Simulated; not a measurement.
C2H7OSi, charge -1, singlet, at a GFN2-xTB geometry (a state made from the parent by changing its charge) (a gas-phase anion, which may not be bound at this level); the program with CCSD(T)/def2-SV(P).

Input for the program:
Input:
```yaml
crystal:
  periodic: [false, false, false]
  atoms:
    - {symbol: C, position_ang: [-1.36098681, -1.08038058, -0.11998823]}
    - {symbol: Si, position_ang: [-0.04122075, 0.31730496, -0.21530201]}
    - {symbol: C, position_ang: [1.61379526, -0.65273001, -0.05926929]}
    - {symbol: O, position_ang: [-0.22950357, 1.48807850, 0.76327942]}
    - {symbol: H, position_ang: [-1.20209821, -1.87808301, -0.84468734]}
    - {symbol: H, position_ang: [-1.38046650, -1.53667925, 0.86893250]}
    - {symbol: H, position_ang: [-2.35273664, -0.66784443, -0.30067988]}
    - {symbol: H, position_ang: [-0.06055976, 0.66044303, -1.68459379]}
    - {symbol: H, position_ang: [1.72141879, -1.09075650, 0.93224576]}
    - {symbol: H, position_ang: [2.45565190, 0.02340287, -0.20253480]}
    - {symbol: H, position_ang: [1.71505877, -1.45871655, -0.78514461]}
basis:
  gaussian:
    orbitals: def2-SV_P_.json
total_charge: -1
magnetization: {spin_polarized: false}
correlation: {method: ccsd_t}
```
The basis file holds def2-SV(P) in the JSON format of the Basis Set Exchange.

What the program printed (banner, timings and long lists left out):

```
Functional definition: HF
804 factors; integrals over basis functions are off by at most 5.7e-4 eV
mean field evaluation 1: about -12062.2302 eV, gradient 3.5e1 eV
mean field evaluation 2: about -12062.5969 eV, gradient 3.6e1 eV
mean field evaluation 4: about -12065.8317 eV, gradient 4.1e0 eV
mean field evaluation 8: about -12065.9021 eV, gradient 2.1e-1 eV
mean field evaluation 16: about -12065.9023 eV, gradient 1.1e-6 eV
mean field -12065.90232408 eV, -443.4137318474 hartree, gradient 1.1e-6 eV, S^2 0.000000; 0 other end points of the search recorded, 0 dependent functions left out
8 core orbitals not correlated
reference -12065.90232408 eV, -443.4137318474 hartree; 13, 13 occupied and 53, 53 virtual orbitals, 804 factors
second order -14.51295169 eV of doubles, -0.00000000 eV of singles
cycle   1  -15.08902241 eV  change   -5.8e-1 eV  update   1.1e-1
cycle   2  -15.52548675 eV  change   -4.4e-1 eV  update   3.3e-2
cycle   3  -15.66095769 eV  change   -1.4e-1 eV  update   1.8e-2
cycle   4  -15.66419337 eV  change   -3.2e-3 eV  update   4.1e-3
cycle   5  -15.66367490 eV  change    5.2e-4 eV  update   1.8e-3
cycle   6  -15.66370200 eV  change   -2.7e-5 eV  update   6.0e-4
cycle   7  -15.66350190 eV  change    2.0e-4 eV  update   2.5e-4
cycle   8  -15.66344474 eV  change    5.7e-5 eV  update   9.1e-5
cycle   9  -15.66344919 eV  change   -4.4e-6 eV  update   3.1e-5
perturbative correction -0.40169748 eV, -0.0147621100 hartree
Total energy: -12081.96747074 eV, -444.0041150981 hartree
```
